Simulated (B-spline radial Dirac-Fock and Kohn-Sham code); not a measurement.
## Compton profile of Bk²⁰⁺

System: berkelium as Bk²⁰⁺ in the configuration 1s2 2s2 2p6 3s2 3p6 3d10 4s2 4p6 4d10 4f14 5s2 5p6 5d9.

Input file task.json (cfg lists n, l and occupation; rrms is the nuclear radius in fm):

```json
{"items": [{
  "Z": 97,
  "q": 20,
  "cfg": [[1, 0, 2], [2, 0, 2], [2, 1, 6], [3, 0, 2], [3, 1, 6], [3, 2, 10], [4, 0, 2], [4, 1, 6], [4, 2, 10], [4, 3, 14], [5, 0, 2], [5, 1, 6], [5, 2, 9]],
  "A": 247,
  "rrms": 5.8153,
  "do": ["scatter"],
  "s": [0.0, 0.08, 0.1, 0.13, 0.16, 0.2, 0.24, 0.3, 0.37, 0.46, 0.56, 0.7, 0.86, 1.07, 1.32, 1.63, 2.01, 2.48, 3.07, 3.79, 4.68, 5.78, 7.14],
  "pz": [0, 0.1, 0.14, 0.21, 0.3, 0.43, 0.62, 0.89, 1.3, 1.9, 2.7, 3.9, 5.5, 8.0, 12.0, 17.0, 24.0, 34.0, 50.0, 71.0, 100.0],
  "hv_scatter": [1000, 2000, 5000, 8047.8, 10000, 17479.3, 30000, 50000]
}]}
```

Command: `python xray_run.py task.json out`

Calculated with a radial finite-basis atomic code, using the impulse approximation on configuration-average Dirac-Fock orbitals. pz is in atomic units of momentum; subshell profiles are per electron, for a selection of subshells; open shells are spread over both j values by their weights.

```
  pz   J total  J 1s1/2   J 2p3/2   J 5p3/2   J 5d5/2
   0     4.769  0.00682    0.0143     0.145     0.118
 0.3     4.759  0.00682    0.0143     0.145     0.118
0.43     4.748  0.00682    0.0143     0.145     0.118
0.62     4.726  0.00681    0.0143     0.144     0.118
0.89     4.679  0.00681    0.0143     0.143     0.118
 1.3     4.568  0.00681    0.0143     0.137     0.117
 1.9     4.310  0.00681    0.0143     0.119     0.113
 2.7     3.799  0.00680    0.0143    0.0800    0.0962
 3.9     2.942  0.00679    0.0143    0.0299    0.0524
 5.5     2.200  0.00677    0.0143    0.0132    0.0137
   8     1.571  0.00671    0.0142   0.00963   0.00681
  12    0.8609  0.00659    0.0138   0.00167   0.00282
  17    0.4603  0.00637    0.0127   0.00126  0.000561
  24    0.2289  0.00598    0.0102  0.000307  0.000464
  34    0.1016  0.00528   0.00628  9.83e-05  0.000179
  50   0.03678  0.00407   0.00230  6.35e-05  2.36e-05
  71   0.01402  0.00270  0.000574  1.70e-05  2.10e-06
 100  0.005448  0.00146  0.000102  2.87e-06    < 1e-6
```

J(0) = 4.769. The 5d5/2 subshell gives the largest part, 13 %.

Mean momentum ⟨p⟩ by subshell (a.u.): 1s1/2 124, 2s1/2 43.9, 2p1/2 56.7, 2p3/2 44.0, 3s1/2 21.5, 3p1/2 25.6, 3p3/2 21.8, 3d3/2 26.2, 3d5/2 25.1, 4s1/2 11.6, 4p1/2 13.1, 4p3/2 11.5, 4d3/2 13.0, 4d5/2 12.6, 4f5/2 13.9, 4f7/2 13.6, 5s1/2 6.12, 5p1/2 6.64, 5p3/2 6.02, 5d3/2 6.40, 5d5/2 6.22.
